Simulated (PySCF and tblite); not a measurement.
C11H15N, numbered as in [CH3:1][N:2]1[CH2:3][CH2:4][CH2:5][CH2:6][c:7]2[cH:8][cH:9][cH:10][cH:11][c:12]21.

The ensemble was built from 60 distance-geometry starts (ETKDG and KDG, MMFF94s, GFN2-xTB) and rests on GFN2-xTB geometries. Weights use PBE0-D3(BJ)/6-31G* energies plus GFN2-xTB zero-point and thermal terms (modes under about 100 cm⁻¹ blended into free rotors). Symmetry numbers and mirror images are counted. Conformers within 3 kcal/mol (GFN2-xTB free energy) were kept, 10 at most. GIAO shieldings: PBE0/6-31G*. Shifts are against TMS (¹H), TMS (¹³C), NH3 (¹⁵N) at the same level. Run with PySCF (density fitting) and tblite.

The 7-ring runs over atoms 2–3–4–5–6–7–12. Of a mirror pair one member is shown.

```
conformer                                                          shape   symmetry  E(GFN2) kcal/mol  E(DFT) kcal/mol
        1  7-ring puckered (ring torsions 69, -63, 78, -68, 5, 65, -89°)  C1 (pair)              0.15             0.00
        2   7-ring puckered (ring torsions 72, -47, -42, 75, 1, -58, 8°)  C1 (pair)              0.00             0.76
```

Question: How much do the weights at 298.15 K and the averaged shift of C4 depend on how the conformers are weighted?

Answer: 
| weighting | 1 (%) | 2 (%) | δ (ppm) | rms dipole (D) |
| --- | --- | --- | --- | --- |
| DFT energy with thermal terms, symmetry and mirror images (full scheme) | 77 | 23 | 30.8 | 1.20 |
| DFT energy with symmetry and mirror images | 78 | 22 | 30.9 | 1.20 |
| bare DFT energy | 78 | 22 | 30.9 | 1.20 |
| GFN2-xTB energy with symmetry and mirror images | 44 | 56 | 28.4 | 1.27 |
| GFN2-xTB free energy | 41 | 59 | 28.3 | 1.28 |
| leading conformer alone | 100 | 0 | 32.5 | 1.15 |
| equal weights | 50 | 50 | 28.9 | 1.26 |
| full scheme, search stopped after three starts | 100 | 0 | 32.5 | 1.15 |

The largest departure from the full scheme, 2.6 ppm, comes with: GFN2-xTB free energy.


¹⁵N shifts are against a computed isolated NH3 molecule, about 20 ppm from the liquid.

The calculation behind this (27 atoms in its input) took 2.1 min (wall time) on one thread of Arm Neoverse V1. The host was shared, so the time is rough.
